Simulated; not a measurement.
The numbers below are computed, except where a source is named.
Ionisation of the fermium ion Fm83+, [Ne] 3s2 3p5, to Fm84+, [Ne] 3s2 3p4, under several functionals. Scalar-relativistic Kohn-Sham, spin-polarised, spherical densities, finite nucleus; open shells are filled with parallel spins first (spin-orbit coupling, left out, can overturn this in heavy ions); a radial shooting solver on a logarithmic mesh with Libxc functionals. Known Delta-SCF values: exchange-only LDA 12422.6 eV; OLYP 12434.6 eV; HCTH/407 12440.0 eV. What does AM05 give, and what is its highest occupied eigenvalue?

Answer. 12426.3 eV by Delta-SCF; the 3p eigenvalue is -12347.9 eV. NIST: 12020 eV (theoretical).

Run times: 12 timed runs behind this took 0.11 to 0.13 s of wall time each (median 0.12 s), on one thread (processor not recorded).
